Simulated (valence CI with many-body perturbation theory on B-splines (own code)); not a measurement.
# Ds LXXX: fill in the table

Level of theory: valence CI with perturbative core correlation (CI+MBPT): three valence electrons over a frozen Dirac-Fock core [Ar] 3d10, a basis of 11 s, 11 p, 10 d, 8 f, 5 g, 2 h functions for each j, with the one-electron correlation potential Σ1, the two-electron term Σ2, the three-electron term Σ3, Breit, model QED; selected CI, second order for the rest, scaled by the run's own slope (own B-spline code, finite nucleus).

No measured spectrum was set against this ion. As an estimate, large intervals hold to a few tenths of a per cent, small ones and those within an open d or f shell to about a per cent.

| Level | E (Ry) |
| --- | --- |
| (4s^2 4p1/2) J=1/2 | 0.00 |
| (4s 4p1/2^2) J=1/2 | 15.07 |
| (4s^2 4p3/2) J=3/2 | 63.67 |
| (4s 4p1/2 4p3/2) J=3/2 [a] | 76.83 |
| (4s 4p1/2 4p3/2) J=5/2 | ? |
| (4s 4p1/2 4p3/2) J=3/2 [b] | ? |
| (4s 4p1/2 4p3/2) J=1/2 | ? |
| (4s^2 4d3/2) J=3/2 | 85.76 |
| (4p1/2^2 4p3/2) J=3/2 | 94.41 |
| (4s^2 4d5/2) J=5/2 | 97.14 |
| (4s 4p1/2 4d3/2) J=3/2 [a] | 97.78 |
| (4s 4p1/2 4d3/2) J=5/2 | 98.92 |
| (4s 4p1/2 4d3/2) J=1/2 | ? |
| (4s 4p1/2 4d3/2) J=3/2 [b] | 100.96 |
| (4s 4p1/2 4d5/2) J=5/2 [a] | ? |
| (4s 4p1/2 4d5/2) J=7/2 | 111.38 |
| (4s 4p1/2 4d5/2) J=5/2 [b] | 112.11 |
| (4s 4p1/2 4d5/2) J=3/2 | 112.29 |
| (4p1/2^2 4d3/2) J=3/2 | 114.97 |
| (4s^2 4f5/2) J=5/2 | ? |

Levels are named by their leading jj configuration (3d3/2^4 stands for four electrons in 3d with j = 3/2), which in mixed levels can hold well under half, so a name can repeat and another be missing. Letters in brackets count levels of one name in rising energy.

Problem. The levels stand in rising order. What does the calculation give for the missing energies?

Solution. (4s 4p1/2 4p3/2) J=5/2 78.00; (4s 4p1/2 4p3/2) J=3/2 [b] 79.40; (4s 4p1/2 4p3/2) J=1/2 79.64; (4s 4p1/2 4d3/2) J=1/2 100.60; (4s 4p1/2 4d5/2) J=5/2 [a] 110.43; (4s^2 4f5/2) J=5/2 119.14.

The run behind this needed 1.8 min on one thread of Arm Neoverse V1. The host was shared with other jobs.
